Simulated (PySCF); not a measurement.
Choosing a molecule for a target property.

All species are isolated and taken at one optimised geometry, non-relativistic unless stated. Electronic properties by PySCF.

The conformers computed, where there is a choice (atom-mapped SMILES and torsion angles):
- `[CH:1]#[C:2][c:3]1[cH:4][cH:5][c:6]([NH2+:7])[c:8]([F:9])[cH:10]1`: H–N7–C6–C5 0°, H–N7–C6–C5 180°
- `[CH3:1][C+:2]1[CH:3][O:4][C:5]([OH:6])=[C:7]1[Cl:8]`: H–O6–C5–O4 0°
- `[CH3:1][C:2]([NH2:3])[O-:4]`: H–N3–C2–C1 -172°, H–N3–C2–C1 -59°
- `[OH:1][CH2:2][C@H:3]1[CH:4]=[CH:5][CH:6][SiH2:7]1`: O1–C2–C3–C4 68°, H–O1–C2–C3 -61°
- `[CH3:1][O:2][Si@@H:3]([F:4])/[CH:5]=[C:6]\[CH2:7][OH:8]`: C1–O2–Si3–F4 51°, O2–Si3–C5–C6 30°, C5–C6–C7–O8 17°, H–O8–C7–C6 -50°

(1) Wanted: isotropic g value below 2.0033 (unrestricted B3LYP/pcH-1, mean-field spin–orbit) and smallest rotational constant above 0.95 GHz (GFN2-xTB), at GFN2-xTB geometries. Which candidate meets both?
A. `CO[Si@@H](F)/C=[C]\CO` [radical]
B. `[CH]1OC(=C(Cl)[C+]1C)O` [radical]
C. `C#Cc1ccc([NH2+])c(F)c1` [radical]
D. `OC[C@H]1C=C[CH][SiH2]1` [radical]
E. `C[C](N)[O-]` [radical]

Answers

(1) D. Computed values:
```
                         species  isotropic g value  smallest rotational constant
 CO[Si@@H](F)/C=[C]\CO [radical]            2.00214                     0.878 GHz
OC[C@H]1C=C[CH][SiH2]1 [radical]            2.00263                     1.234 GHz
C#Cc1ccc([NH2+])c(F)c1 [radical]            2.00313                     0.697 GHz
           C[C](N)[O-] [radical]            2.00351                     4.978 GHz
[CH]1OC(=C(Cl)[C+]1C)O [radical]            2.00589                     1.014 GHz
```

Timing: 5 timed runs behind this (inputs of 9 to 16 atoms) took 12 s to 1.9 min of wall time each (median 90 s), on one thread of Arm Neoverse V1 or Arm Neoverse V2. The hosts were shared with other jobs, which can slow a run.
